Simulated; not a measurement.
Values are calculated unless marked as measured or tabulated.
Ac2+, configuration [Rn] 7s1 (the NIST ground configuration). Level of theory: scalar-relativistic Kohn-Sham, Slater X-alpha with alpha = 0.851, spin-polarised, spherical densities, finite nucleus; open shells are filled with parallel spins first (spin-orbit coupling, left out, can overturn this in heavy ions); Fermi nuclear charge, rms radius 5.6697 fm (a radial shooting solver on a logarithmic mesh with Libxc functionals).

Normalised radial functions P(r) = r R(r), r in bohr:

r            6s up    7s up
0.0005655   0.0398   0.0168
0.0007726   0.0495   0.0209
0.001055    0.0609   0.0257
0.001453    0.0743   0.0314
0.001986    0.0887   0.0374
0.002713    0.1033   0.0436
0.003706    0.1159   0.0489
0.005104    0.1231   0.0519
0.006973    0.1190   0.0502
0.009526    0.0970   0.0409
0.01301     0.0504   0.0212
0.01792    -0.0246  -0.0104
0.02448    -0.1118  -0.0472
0.03345    -0.1779  -0.0751
0.04569    -0.1675  -0.0706
0.06293    -0.0344  -0.0144
0.08597     0.1671   0.0707
0.1174      0.2606   0.1098
0.1604      0.0697   0.0286
0.221      -0.2851  -0.1209
0.3019     -0.3104  -0.1286
0.4124      0.1600   0.0728
0.5634      0.5372   0.2227
0.7697      0.1818   0.0477
1.06       -0.6178  -0.2811
1.448      -0.9685  -0.2912
1.978      -0.6974   0.1075
2.703      -0.2775   0.5398
3.722      -0.0558   0.6150
5.085      -0.0052   0.3527
6.946      -0.0002   0.1000
9.49       0.0000   0.0123

6s up: eigenvalue -57.021 eV, 5 radial nodes at r = 0.0163, 0.0665, 0.171, 0.378, 0.830 bohr, <r> = 1.57 bohr, 90 % of the charge inside 2.23 bohr. 7s up: eigenvalue -15.927 eV, 6 radial nodes at r = 0.0163, 0.0665, 0.171, 0.375, 0.805, 1.85 bohr, <r> = 3.59 bohr, 90 % of the charge inside 5.05 bohr.

Timing: the run behind this took 0.39 s (wall time) on one thread (processor not recorded).
